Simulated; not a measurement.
A search over several starts for the lowest SCF solution of [Co(mal)2]2- (C6H4CoO8²⁻) at the given spin, in a small basis.

```yaml
crystal:
  periodic: [false, false, false]
  atoms:
    - {symbol: Co, position_ang: [0.002620, 0.002857, -0.001329]}
    - {symbol: O, position_ang: [0.637420, 1.166356, 1.377538]}
    - {symbol: C, position_ang: [1.531414, 0.857197, 2.250270]}
    - {symbol: O, position_ang: [1.969060, 1.617376, 3.119141]}
    - {symbol: C, position_ang: [2.056851, -0.590941, 2.166230]}
    - {symbol: C, position_ang: [2.570892, -0.942726, 0.764461]}
    - {symbol: O, position_ang: [3.728344, -1.333425, 0.601986]}
    - {symbol: O, position_ang: [1.702050, -0.808737, -0.185646]}
    - {symbol: H, position_ang: [1.202561, -1.260647, 2.384242]}
    - {symbol: H, position_ang: [2.848432, -0.746530, 2.913305]}
    - {symbol: O, position_ang: [-1.696426, 0.814670, 0.183335]}
    - {symbol: C, position_ang: [-2.569049, 0.944004, -0.764023]}
    - {symbol: O, position_ang: [-3.726169, 1.334402, -0.598372]}
    - {symbol: C, position_ang: [-2.060515, 0.588482, -2.166816]}
    - {symbol: C, position_ang: [-1.530912, -0.858206, -2.248768]}
    - {symbol: O, position_ang: [-1.968918, -1.621764, -3.114457]}
    - {symbol: O, position_ang: [-0.631999, -1.161922, -1.379248]}
    - {symbol: H, position_ang: [-1.209391, 1.260243, -2.391288]}
    - {symbol: H, position_ang: [-2.856286, 0.739320, -2.910559]}
basis:
  gaussian: {orbitals: def2-SVP, initial_orbitals: start.molden}
total_charge: -2
magnetization: {spin_polarized: true, initial_magnetization: 1}
hamiltonian: {xc: pbe, dispersion: d4}
output: {orbitals: {seedname: orbitals}}
```

The file start.molden holds the orbitals of an earlier run on this structure, at another level or in another basis.

```sh
$ dft run in.yaml --threads 2 --pin off --events-out ev --progress --plain --max-ram 32768MiB --backend cuda --devices 0, --max-vram 18GiB
```

Output, abridged:

```
Functional definition: PBE
2710 factors; their error is unknown
mean field evaluation 1: about -60243.6895 eV, gradient 6.9e0 eV
mean field evaluation 2: about -60243.9571 eV, gradient 3.6e-1 eV
mean field evaluation 4: about -60243.8566 eV, gradient 1.8e-1 eV
mean field evaluation 8: about -60243.8585 eV, gradient 2.8e-3 eV
mean field evaluation 16: about -60243.8585 eV, gradient 1.0e-5 eV
mean field evaluation 32: about -60243.9767 eV, gradient 2.4e-1 eV
mean field evaluation 64: about -60243.8585 eV, gradient 5.5e-4 eV
mean field evaluation 96: about -60241.3358 eV, gradient 1.1e1 eV
mean field evaluation 128: about -60243.8302 eV, gradient 2.1e-1 eV
mean field -60243.85852295 eV, -2213.9209659645 hartree, gradient 6.6e-6 eV, S^2 0.773059; 11 other end points of the search recorded, 0 dependent functions left out
reference -60243.85858330 eV, -2213.9209681822 hartree; 67, 66 occupied and 180, 181 virtual orbitals, 2710 factors
Total energy: -60244.54711875 eV, -2213.9462713932 hartree
```

It took 22 s on 2 threads of AMD EPYC 7R13 on a shared host and a share (18 GiB) of an NVIDIA H100 80GB HBM3, peak host memory 1.1 GiB.

Other converged states that the search met: 0.03 eV higher (⟨S²⟩ = 0.77).

A multiply charged anion in the gas phase is held together partly by the finite basis. The highest occupied level of the charge -2 doublet lies above zero (up to 3.76 eV). It is a level of β spin, whose loss leaves a triplet; that state wasn't run at this geometry and level. The electron is either unbound and held by the finite basis, or the level is raised by self-interaction error. At PBE0-D4/def2-TZVP a quartet of charge -2 lies 0.36 eV below the doublet, each at its own geometry.
